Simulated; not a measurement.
All-electron atom: the iodine ion I3+ in [Kr] 4d8 5s2 5p2 6s2 (not the ground configuration).

All-electron calculation, scalar-relativistic Kohn-Sham, PBE, spin-polarised, spherical densities, point nucleus; open shells are filled with parallel spins first (spin-orbit coupling, left out, can overturn this in heavy ions). Program: a radial shooting solver on a logarithmic mesh with Libxc functionals.

Energy parts (eV):
part                       energy
total                 -193440.092
kinetic                203070.875
electron-nucleus      -465199.613
Hartree                 73548.682
exchange-correlation    -4860.036

Orbitals (lengths in bohr, moments of r in powers of bohr; <r^-3> diverges for s and p1/2; r(90%) holds 90 % of the orbital's charge):
orbital,occ.,eigenvalue (eV),<r>,<r^-3>,r(90%)
1s up,1,-33049.42,0.02722,-,0.0490
1s down,1,-33049.29,0.02722,-,0.0490
2s up,1,-5161.635,0.1172,-,0.181
2s down,1,-5160.837,0.1172,-,0.181
2p up,3,-4639.271,0.1025,5772,0.167
2p down,3,-4638.599,0.1025,5773,0.167
3s up,1,-1092.208,0.3139,-,0.461
3s down,1,-1091.754,0.3139,-,0.461
3p up,3,-923.0139,0.3119,1105,0.468
3p down,3,-922.4927,0.3119,1105,0.468
3d up,5,-669.9958,0.2883,152.3,0.453
3d down,5,-669.2456,0.2883,152.3,0.452
4s up,1,-240.8981,0.7316,-,1.05
4s down,1,-238.3505,0.7315,-,1.05
4p up,3,-187.0653,0.7782,223.8,1.13
4p down,3,-184.5156,0.7781,223.8,1.13
4d up,5,-107.8800,0.8787,24.46,1.32
4d down,3,-105.3246,0.8782,24.48,1.32
5s up,1,-60.3742,1.684,-,2.39
5s down,1,-57.6800,1.692,-,2.41
5p up,2,-46.0100,1.892,39.00,2.71
5p down,0,-43.4650,1.920,38.05,2.77
5d up,0,-26.7429,2.456,3.391,3.58
5d down,0,-25.0131,2.574,2.981,3.77
6s up,1,-22.3122,3.502,-,4.89
6s down,1,-21.9473,3.567,-,4.96
6p up,0,-17.9575,3.960,9.961,5.54
6p down,0,-17.7109,4.005,9.908,5.61

The highest occupied level is 6s down at -21.947 eV. The configuration is held as typed, so some empty levels lie below it. The density falls to 0.001 e/bohr^3 at r = 4.88 bohr. Spin moment in Bohr magnetons: 4.

Run on one thread of a shared host, so times are rough (Arm Neoverse N1): 0.35 s of CPU time, 0.35 s wall, 14 iterations on 2546 mesh points.
